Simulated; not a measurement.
Species: H$_{2}$FGa, SMILES `[F][GaH2]` (charge 0, multiplicity 1).

Give a relaxed geometry from B3LYP-D3(BJ)/def2-TZVP run with an electronic-structure code.

The end point of this relaxation, a planar minimum (the atoms follow the SMILES, hydrogens last).
Bonded distances (Å): F1–Ga2 1.770, Ga2–H3 1.556, Ga2–H4 1.556. Angles (°): F1–Ga2–H3 113.6, F1–Ga2–H4 113.6, H3–Ga2–H4 132.8.
